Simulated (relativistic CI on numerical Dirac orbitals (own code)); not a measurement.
**Charge states of actinium**

Computed by Dirac-Coulomb-Breit CI, separate exchange-only KLI orbitals for each configuration, model QED (radiative potential, 1s self-energy scaled to tabulated hydrogen-like ionisation energies), valence Slater integrals scaled by 0.9 (own radial code, finite nucleus).

Each species is treated in one configuration, given outside its closed core. Radial values are for the open shell of highest l, unscaled and averaged over j; ζ includes the Breit term. Labels give the leading LS character, summed over repeated terms.

```csv
Ion,Configuration,Its lowest level,LS weight (%),⟨r⟩ (bohr),⟨r²⟩ (bohr²),Next level,E (cm⁻¹),ζ (cm⁻¹)
Ac72+,3s2.3p5,2P°_3/2,100,0.1453,0.02459,2P°_1/2,6.9701e+06,4.645e+06
Ac73+,3s2.3p4,?,?,?,?,?,?,?
Ac74+,3s2.3p3,J = 3/2 (mixed),49,0.1441,0.02418,4S°_3/2,6.9523e+06,4.731e+06
Ac75+,3s2.3p2,3P_0,68,0.1435,0.02399,3P_1,7.0351e+06,4.775e+06
Ac76+,3s2.3p,2P°_1/2,100,0.1429,0.0238,2P°_3/2,7.2309e+06,4.818e+06
Ac77+,3s2,1S_0,100,,,,,
Ac78+,3s,2S_1/2,100,0.1424,0.0233,,,
Ac79+,2s2.2p6,1S_0,100,,,,,
Ac80+,2s2.2p5,2P°_3/2,100,0.05354,0.003534,2P°_1/2,2.6836e+07,1.789e+07
Ac81+,2s2.2p4,3P_2,67,0.05326,0.003495,1S_0,615840,1.81e+07
Ac82+,2s2.2p3,J = 3/2 (mixed),49,0.05298,0.003457,4S°_3/2,2.705e+07,1.831e+07
Ac83+,2s2.2p2,3P_0,67,0.0527,0.003419,3P_1,2.7372e+07,1.852e+07
Ac84+,2s2.2p,2P°_1/2,100,0.05243,0.003383,2P°_3/2,2.812e+07,1.874e+07
Ac85+,2s2,1S_0,100,,,,,
Ac86+,2s,2S_1/2,100,0.05703,0.003907,,,
Ac87+,1s2,1S_0,100,,,,,
```

Question: Fill in the row of Ac73+.

Answer: Its lowest level 3P_2; LS weight (%) 68; ⟨r⟩ (bohr) 0.1447; ⟨r²⟩ (bohr²) 0.02438; Next level 1S_0; E (cm⁻¹) 196360; ζ (cm⁻¹) 4.688e+06.

Timing: 16 timed runs behind this took 0.02 to 0.04 s of wall time each (median 0.03 s), on one thread (processor not recorded).
